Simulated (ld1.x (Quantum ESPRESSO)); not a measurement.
## Scattering properties, PAW potential for Pm (Z = 61)

promethium (Pm), PAW, made with ld1.x (Quantum ESPRESSO) 7.5 (PBE, scalar-relativistic). Core [Kr] 4d10, reference 4f4.5 5s2 5p6 5d0.5 6s2 6p0. Waves: 5s (bound): rcut 1.85, rcutus 2.15 bohr; 6s (bound): rcut 1.85, rcutus 2.15 bohr; 5p (bound): rcut 2.65, rcutus 3.25 bohr; 6p (bound, empty): rcut 2.65, rcutus 3.25 bohr; 5d (bound): rcut 2.80, rcutus 3.50 bohr; 5d channel at 0.25 Ry: rcut 2.80, rcutus 3.50 bohr; 4f (bound): rcut 1.05, rcutus 1.40 bohr; 4f channel at 0.95 Ry: rcut 1.05, rcutus 1.40 bohr. Local part: all-electron potential smoothed inside 1.15 bohr (lloc = -1). Core correction: Bessel-smoothed model core inside 0.75 bohr. Augmentation charge: BESSEL, radius 0.95 bohr.

The phase is arctan(r·u′/u) with u = r·R(r), unwrapped; energies in Ry, scanned from -5 to 5 Ry. A pole is an energy at which the radial function vanishes at the test radius. The pseudo phase is shifted by a multiple of π to meet the all-electron one at the reference energy, and phase errors are pseudo minus all-electron; the curves can meet again beyond the range given. Levels narrower than the energy grid can be missing from the lists of poles. Where the grid stepped over a known ghost or core level, its pole and its step of π were put in at the level’s energy.

For each channel, where are the poles, and over which energies does the pseudopotential scatter like the atom?

```json
{"channel": "s", "radius (bohr)": "3.79", "reference energy (Ry)": "-0.28", "poles, all-electron": "-3.19, 0.83", "poles, pseudo": "-3.19, 0.83, 4.96", "unbroken range about the reference energy with phases within 0.05 rad": "below 2.3", "phase error 1 Ry above the reference energy (rad)": "-0.000"}
{"channel": "p", "radius (bohr)": "3.79", "reference energy (Ry)": "-0.10", "poles, all-electron": "-1.74, 1.64", "poles, pseudo": "-1.73, 4.51", "unbroken range about the reference energy with phases within 0.05 rad": "-1.8 to 0.0", "phase error 1 Ry above the reference energy (rad)": "+1.158"}
{"channel": "d", "radius (bohr)": "3.79", "reference energy (Ry)": "-0.17", "poles, all-electron": "0.13, 3.17", "poles, pseudo": "-0.33, 0.13, 3.70", "unbroken range about the reference energy with phases within 0.05 rad": "-0.3 to 1.1", "phase error 1 Ry above the reference energy (rad)": "+0.007"}
{"channel": "f", "radius (bohr)": "3.79", "reference energy (Ry)": "-0.34", "poles, all-electron": "-0.33, 2.03", "poles, pseudo": "-0.33, 2.03", "unbroken range about the reference energy with phases within 0.05 rad": "the whole range", "phase error 1 Ry above the reference energy (rad)": "+0.000"}
```

Note: ghost state, extra bound levels that the all-electron valence spectrum of the same l lacks: d at -4.5 eV (s, p not tested). A true bound ghost makes a file unfit for plane-wave use. Its overlap operator is not positive definite in a basis up to 400 Ry (lowest eigenvalue s -0.76, p -1.19), so the file is unfit for use: the generalised eigenproblem breaks down once the basis is large enough, and its test numbers describe a broken file.

Phases in the p channel:

```csv
E (Ry),all-electron,pseudo
-5.00,1.447,1.448
-4.74,1.444,1.445
-4.48,1.439,1.441
-4.22,1.435,1.437
-3.96,1.430,1.432
-3.70,1.424,1.427
-3.44,1.418,1.421
-3.18,1.410,1.414
-2.92,1.401,1.405
-2.66,1.390,1.395
-2.40,1.374,1.382
-2.14,1.349,1.359
-1.88,1.245,1.264
-1.62,-1.726,-1.714
-1.36,-1.789,-1.770
-1.10,-1.830,-1.803
-0.84,-1.879,-1.842
-0.58,-1.952,-1.905
-0.32,-2.082,-2.044
-0.06,-2.380,-2.377
0.20,-3.200,-2.668
0.46,-4.083,-2.785
0.72,-4.414,-3.054
0.98,-4.556,-3.504
1.24,-4.635,-3.924
1.50,-4.689,-4.190
1.76,-4.731,-4.348
2.02,-4.768,-4.446
2.28,-4.804,-4.511
2.54,-4.846,-4.558
2.80,-4.900,-4.593
3.06,-4.983,-4.621
3.32,-5.143,-4.643
3.58,-5.582,-4.662
3.84,-6.742,-4.678
4.10,-7.373,-4.692
4.36,-7.576,-4.705
4.62,-7.670,-4.717
4.88,-7.725,-4.729
```

The calculation behind this took 2.7 s (wall time) on one thread (processor not recorded).
